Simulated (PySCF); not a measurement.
Compound: C5H10GeSi.
Atom-mapped SMILES: `[CH:1]#[C:2][C@H:3]([GeH3:4])[SiH2:5][CH:6]=[CH2:7]` (hydrogens: H8 on C1; H9 on C3; H10, H11, H12 on Ge4; H13, H14 on Si5; H15 on C6; H16, H17 on C7)

Geometry (PBE0-D3(BJ)/def2-SVP, Å), atoms numbered from 1 in this order:
```
atom  x, y, z in Å
C1    -1.790    2.988    0.424
C2    -1.160    1.984    0.161
C3    -0.412    0.774   -0.085
Ge4   -1.607   -0.799    0.054
Si5    1.069    0.671    1.109
C6     2.072   -0.871    0.781
C7     3.319   -0.843    0.296
H8    -2.347    3.880    0.642
H9    -0.005    0.769   -1.112
H10   -2.064   -0.951    1.514
H11   -0.835   -2.060   -0.379
H12   -2.822   -0.588   -0.862
H13    1.944    1.865    0.905
H14    0.527    0.669    2.501
H15    1.625   -1.853    0.987
H16    3.891   -1.758    0.103
H17    3.831    0.101    0.070
```

All values: PBE0/pcSseg-1 and B3LYP/def2-SVPD (PySCF, non-relativistic), on one gas-phase PBE0-D3(BJ)/def2-SVP geometry that isn't relaxed in the solvent. The solvent is an IEF-PCM continuum (van der Waals radii × 1.2). Specific hydrogen bonds and non-electrostatic terms are outside this model. Spin–orbit coupling is left out although an atom past zinc is present.

Gas phase at PBE0/pcSseg-1: HOMO -7.21 eV, LUMO -0.67 eV, dipole 1.25 D.

Q: What does the continuum do to the energy, the frontier levels and the dipole at PBE0/pcSseg-1 in acetone and dimethylsulfoxide?

A: 
```csv
solvent,ε,E(solvent) − E(gas) (kcal/mol),polarisation term (kcal/mol),distortion of the solute (kcal/mol),HOMO (eV),LUMO (eV),dipole (D)
acetone,20.49,-3.62,-4.05,0.43,-7.30,-0.55,1.86
dimethylsulfoxide,46.83,-3.81,-4.29,0.48,-7.31,-0.55,1.89
```

The polarisation term is half the interaction of the solute with the surface charges that it induces; the rest is the cost of distorting the solute's density. The sum is the electrostatic part of solvation alone. From acetone to dimethylsulfoxide the lowering changes by a factor 1.05, Onsager's factor (ε − 1)/(2ε + 1) by 1.04 and ε itself by 2.3.

Q: Which radius a makes the point-dipole formula ΔE = −[(ε − 1)/(2ε + 1)]·μ²/a³ give the value in dimethylsulfoxide, with the gas-phase dipole?

A: μ = 0.493 au and |ΔE| = 0.00607 Eh give a = 1.42 Å; the farthest nucleus lies 4.52 Å from the centroid of the nuclei, so such a sphere wouldn't even hold the nuclei. The formula assumes a rigid point dipole at the centre of a sphere.

Q: Give the dipole vector in the frame of the coordinates (D, pointing from negative to positive charge), gas and dimethylsulfoxide.

A: Gas (0.77, -0.87, -0.46), solvent (1.11, -1.35, -0.72). Its length changes by +51 % and its direction by 2°.

Q: Which ESP-fitted charges (PBE0/pcSseg-1) respond most in acetone (means over atoms taken as equivalent)?

A: 
```tsv
atoms	environment	gas (e)	solvent (e)	change
C2	alkyne carbon	-0.051	-0.085	-0.034
C1	terminal alkyne carbon	-0.409	-0.438	-0.029
H8	alkyne hydrogen	+0.294	+0.317	+0.023
H9	methine hydrogen	+0.157	+0.176	+0.019
C7	terminal =CH2 carbon	-0.312	-0.330	-0.018
H17	vinylic hydrogen	+0.165	+0.179	+0.014
```

Q: Which Mayer bond orders change most in acetone?

A: 
```tsv
bond	length (Å)	gas	solvent	change
C1–C2	1.214	2.496	2.465	-0.031
Si5–C6	1.869	0.882	0.893	+0.011
C3–H9	1.105	0.894	0.885	-0.009
C6–C7	1.338	1.989	1.981	-0.008
C1–H8	1.074	1.131	1.139	+0.008
C3–Ge4	1.980	0.872	0.867	-0.005
Si5–H14	1.494	0.965	0.960	-0.005
C2–C3	1.444	0.992	0.995	+0.003
```

Gas phase at B3LYP/def2-SVPD: HOMO -7.00 eV, LUMO -0.92 eV, dipole 1.27 D.

Q: What does the continuum do to the energy, the frontier levels and the dipole at B3LYP/def2-SVPD in acetone?

A: 
| solvent | ε | E(solvent) − E(gas) (kcal/mol) | polarisation term (kcal/mol) | distortion of the solute (kcal/mol) | HOMO (eV) | LUMO (eV) | dipole (D) |
| --- | --- | --- | --- | --- | --- | --- | --- |
| acetone | 20.49 | -3.27 | -3.74 | 0.47 | -7.05 | -0.77 | 1.91 |

Q: How does the static polarisability (B3LYP/def2-SVPD, frozen core, with the continuum's full static response) change?

A: 
| medium | isotropic (au) | principal values (au) | ⟨r²⟩ of the electrons (bohr²) |
| --- | --- | --- | --- |
| gas | 120.6 | 91.6, 118.8, 151.2 | 1715.2 |
| acetone | 164.5 | 130.6, 161.3, 201.6 | 1714.8 |

The isotropic value in acetone is 1.36 times the gas-phase one; no cavity-field correction is applied. ⟨r²⟩ is taken about the centre of nuclear charge.

Hardware: an Arm Neoverse N1 with one thread, shared host with 64 logical CPUs at a one-minute load of 62. Cost: 60 s, 1.3 GiB resident at most. This is the whole shielding run at PBE0/pcSseg-1 in dimethylsulfoxide, SCF included.
